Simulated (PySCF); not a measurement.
Species: 6-methylbenzo[b]thiophene, C₉H₈S.
SMILES: `Cc1ccc2ccsc2c1`

Computed, not measured: PySCF, PBE0-D3(BJ)/def2-SVP geometry optimisation, gas phase.

Take the most abundant isotopes and a rigid rotor. 

What are A, B and C (MHz)?

Ia = 189.46, Ib = 574.19, Ic = 760.47 u·Å²; 505379 MHz·u·Å²/I gives A = 2667, B = 880.2, C = 664.6 MHz.

What kind of rotor is it?

An asymmetric top; Ray's κ = -0.785.

Is it planar, by Δ = Ic − Ia − Ib?

Not planar: Δ = Ic − Ia − Ib = -3.18 u·Å². For a rigid frame Δ = −2 Σ m c², so Σ m c² = 1.59 u·Å² lies off the ab plane: 1.58 from hydrogen and 0.01 from heavier atoms. The atom farthest from that plane is 1.05 Å away.

Where do the levels up to J = 3 lie, in K?

Above 0(0,0), as E/k:
J = 1: 1(0,1) 0.074, 1(1,1) 0.160, 1(1,0) 0.170
J = 2: 2(0,2) 0.222, 2(1,2) 0.298, 2(1,1) 0.329, 2(2,1) 0.586, 2(2,0) 0.587
J = 3: 3(0,3) 0.440, 3(1,3) 0.504, 3(1,2) 0.566, 3(2,2) 0.809, 3(2,1) 0.813, 3(3,1) 1.264, 3(3,0) 1.264
Those of J = 1 are B + C, A + C and A + B.

Which types of transition are allowed, and where do some lines up to J = 3 fall?

The dipole components are |μa| = 0.44 D, |μb| = 0.45 D, |μc| = 0.06 D. The squared components, which scale the intensities, stand as 0.96 : 1.00 : 0.02 (a : b : c). Some lines, for components of 0.1 D or more:

| type | branch | J(Ka,Kc) | MHz | lower level (cm⁻¹) |
| --- | --- | --- | --- | --- |
| a | Q | 2(1,1) ← 2(1,2) | 647 | 0.207 |
| a | Q | 3(1,2) ← 3(1,3) | 1293 | 0.350 |
| a | R | 1(0,1) ← 0(0,0) | 1545 | 0.000 |
| b | Q | 1(1,0) ← 1(0,1) | 2003 | 0.052 |
| a | R | 2(1,2) ← 1(1,1) | 2874 | 0.111 |
| b | R | 3(0,3) ← 2(1,2) | 2972 | 0.207 |
| a | R | 2(0,2) ← 1(0,1) | 3071 | 0.052 |
| b | R | 1(1,1) ← 0(0,0) | 3332 | 0.000 |
| a | R | 3(2,2) ← 2(2,1) | 4634 | 0.407 |
| b | R | 2(1,2) ← 1(0,1) | 4661 | 0.052 |
| a | R | 3(1,2) ← 2(1,1) | 4946 | 0.229 |
| b | Q | 3(2,1) ← 3(1,2) | 5141 | 0.394 |
| b | Q | 2(2,0) ← 2(1,1) | 5380 | 0.229 |
| b | R | 3(1,3) ← 2(0,2) | 5890 | 0.154 |
| b | Q | 3(2,2) ← 3(1,3) | 6343 | 0.350 |
| b | R | 2(2,1) ← 1(1,0) | 8667 | 0.118 |
| b | R | 2(2,0) ← 1(1,1) | 8901 | 0.111 |
| b | Q | 3(3,1) ← 3(2,2) | 9486 | 0.562 |
| b | R | 3(2,2) ← 2(1,1) | 9996 | 0.229 |
| b | R | 3(2,1) ← 2(1,2) | 10734 | 0.207 |
| b | R | 3(3,1) ← 2(2,0) | 14102 | 0.408 |
| b | R | 3(3,0) ← 2(2,1) | 14122 | 0.407 |

Stationary, but not proved a minimum. Constants of a rigid frame at the computed geometry: no zero-point averaging, no centrifugal distortion. A rigid rotor knows nothing of internal rotation, which can split or shift real lines.

Cost: the PBE0-D3(BJ)/def2-SVP geometry optimisation behind this (18 atoms in its input) needed 89 s of wall time on one thread (processor not recorded).
